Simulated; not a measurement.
Reactions of `CC(C)B(O)O`.

Isolated molecules relaxed with PBE0-D4/def2-TZVP; ΔE leaves out vibrations. CBS: MP2 limit from def2 TZ/QZ plus the TZ coupled-cluster correction, frozen cores. This one scheme is used for every species. DFT in def2-TZVPP. For Se outer-core shells are correlated without core-valence functions, which leaves a few kJ/mol of doubt a bond. Scalar relativity is left out up to krypton. Each species was taken in one conformer, which may not be the lowest.

| reaction | ωB97X-V (eV) | r2SCAN-D4 (eV) | HF/CBS(def2) (eV) | CCSD(T)/CBS(def2) (eV) |
| --- | --- | --- | --- | --- |
| `CC(C)B(O)O` + `[CH3][Al]([CH3])[OH]` → `[CH3][Al]([CH3])[O]B(O)O` + propane | -1.40 | -1.42 | -1.72 | -1.38 |
| `CC(C)B(O)O` + `C=COCO` → `C=COCOC` + `CCB(O)O` | 0.31 | 0.33 | 0.22 | 0.37 |
| `CC(C)B(O)O` + `BS` → `CC(C)BS` + `OBO` | 0.00 | -0.02 | -0.02 | -0.02 |
| `CC(C)B(O)O` + `CCSSC` → `CCSB(O)O` + `CSC(C)C` | -0.41 | -0.38 | -0.43 | -0.41 |
| `CC(C)B(O)O` + CH₃OH → `COB(O)O` + propane | -1.35 | -1.38 | -1.61 | -1.34 |
| `CC(C)B(O)O` + `OB(O)O` → `OB(O)OB(O)O` + propane | -1.21 | -1.24 | -1.45 | -1.21 |
| `CC(C)B(O)O` + `CC[SeH]` → `CC[Se]B(O)O` + propane | -0.59 | -0.65 | -0.62 | -0.62 |
| `CC(C)B(O)O` + `C[SeH]` → `C[Se]B(O)O` + propane | -0.58 | -0.64 | -0.63 | -0.61 |
| `CC(C)B(O)O` + `NC([SiH3])S` → `CNC([SiH3])S` + `CCB(O)O` | 0.23 | 0.23 | 0.22 | 0.26 |
| `CC(C)B(O)O` + `CN[SiH2]O` → `CN[SiH2]OC` + `CCB(O)O` | 0.47 | 0.49 | 0.37 | 0.54 |

Largest T1 diagnostic: 0.015, for `BS`.

Wall times of runs on species here (5 to 15 atoms): PBE0-D4/def2-TZVPP single point (25 runs), 0.55 to 7.5 s each on 2 to 4 threads, plus one NVIDIA H100 GPU for 6 of the runs; PBE0-D4/def2-TZVP vibrational analysis (13 runs), 8 s to 4.7 min each on 2 to 4 threads. They ran on various AMD EPYC, Arm Neoverse and Intel Xeon processors (where recorded). Some hosts and some GPUs were shared with other jobs. The program was a development build.
